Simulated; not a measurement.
The numbers below are computed, except where a source is named.
Numerical settings for neutral dubnium, [Rn] 5f14 6d3 7s2. Level of theory: Dirac Kohn-Sham, PBEsol, spin-unpolarised, spherical densities, finite nucleus; open shells fill j = l - 1/2 first; Fermi nuclear charge, rms radius 5.96 fm (estimated from 0.836 A^(1/3) + 0.57 fm) (a radial shooting solver on a logarithmic mesh with Libxc functionals). The defaults (mesh step 0.008 in ln r, mesh end at 40 bohr or more with all orbitals vanishing there, Anderson mixing 0.5 over 9 steps, residual threshold near 1e-9 with the energy settled to 1e-9 hartree or 1e-11 of itself, here a cap of 84 iterations) give E = -39710.173 hartree and 6d3/2 at -3.250 eV in 15 iterations. Run on one thread of a shared host, so times are rough (Intel(R) Xeon(R) 6975P-C): 0.18 s of CPU time, 0.18 s wall, 15 iterations on 2440 mesh points. Changes against that run (0 stands for a change within the tolerance of the run):

| setting | iterations | converged | E (mhartree) | e(6d3/2) (meV) | CPU (s) |
|---|---|---|---|---|---|
| mesh step in ln r 0.08 | 2 | no | diverged | - | 0.02 |
| mesh step in ln r 0.05 | 15 | yes | +0.788 | -0.012 | 0.04 |
| mesh step in ln r 0.2 | 4 | no | diverged | - | 0.01 |
| mesh end (bohr) 3 | 14 | level above zero | +3.09e+03 | +2.21e+04 | 0.13 |
| mesh end (bohr) 12 | 15 | yes | +0.0563 | +6.63 | 0.17 |
| residual threshold 0.1 | 11 | yes | 0 | +0.14 | 0.15 |
| residual threshold 0.001 | 11 | yes | 0 | +0.14 | 0.15 |
| mixing 2.5 | 15 | yes | 0 | 0 | 0.2 |
| linear mixing, mixing 1 | 84 | no | +2.76e+06 | +3.26e+03 | 4.5 |
| linear mixing, mixing 0.5 | 30 | yes | 0 | 0 | 0.27 |
| mixing history 2 | 25 | yes | 0 | 0 | 0.24 |
| iteration cap 2 | 2 | no | +2.57e+03 | -6.5e+03 | 0.04 |

Settled on a wrong energy, with an occupied level pushed above zero by the early mesh end: mesh end (bohr) 3 (+3.09 hartree). Apart from these: no run marked as converged misses the energy by more than 1 mhartree. A mesh that ends early acts as a hard wall.
